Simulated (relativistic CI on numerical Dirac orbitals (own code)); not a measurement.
# Radial parameters of Sg55+

These numbers are calculated, not measured: Dirac-Coulomb-Breit CI, separate exchange-only KLI orbitals for each configuration, model QED, unscaled Slater integrals (own radial code, finite nucleus).

Slater integrals F^k, G^k are unscaled and averaged over j, outside the closed core [Ar] 3d10 4p6 4d10; ζ comes from projecting the Hamiltonian with its Breit term on Σ l·s of the shell.

- 4s2 4f5: F^2(4f,4f) = 433380, F^4(4f,4f) = 284610, F^6(4f,4f) = 208850, ζ(4f) = 73767 cm⁻¹; <r>(4f) = 0.2462, <r^2>(4f) = 0.06873 (bohr units).
- 4s2 4f4 5s: F^2(4f,4f) = 435720, F^4(4f,4f) = 286240, F^6(4f,4f) = 210070, ζ(4f) = 74703, G^3(4f,5s) = 58421 cm⁻¹; <r>(4f) = 0.2451, <r^2>(4f) = 0.06808, <r>(5s) = 0.4314, <r^2>(5s) = 0.2082 (bohr units).
- 4s2 4f4 5p: F^2(4f,4f) = 435930, F^4(4f,4f) = 286390, F^6(4f,4f) = 210200, ζ(4f) = 74806, F^2(4f,5p) = 178010, G^2(4f,5p) = 49897, G^4(4f,5p) = 48749, ζ(5p) = 1.2723e+06 cm⁻¹; <r>(4f) = 0.245, <r^2>(4f) = 0.06802, <r>(5p) = 0.4624, <r^2>(5p) = 0.2406 (bohr units).

Averages of the first 8 configurations, taken without configuration mixing, which lowers the lowest level and can move excited configurations by several eV; other configurations of the list can lie among them:

| Configuration | Parity | States | Average energy above the lowest level (eV) |
| --- | --- | --- | --- |
| 4s2 4f5 | odd | 2002 | 103.1 |
| 4s2 4f4 5s | even | 2002 | 682.5 |
| 4s2 4f4 5p | odd | 6006 | 942.3 |
| 4s2 4f3 5s2 | odd | 364 | 1280.5 |
| 4s 4f6 | even | 6006 | 1778.8 |
| 4s2 4f3 5s 5p | even | 4368 | 1535.6 |
| 4s2 4f3 5p2 | odd | 5460 | 1800.4 |
| 4s2 4f4 6s | even | 2002 | 1651.5 |

The run behind this took 1.4 s of wall time on one thread (processor not recorded).
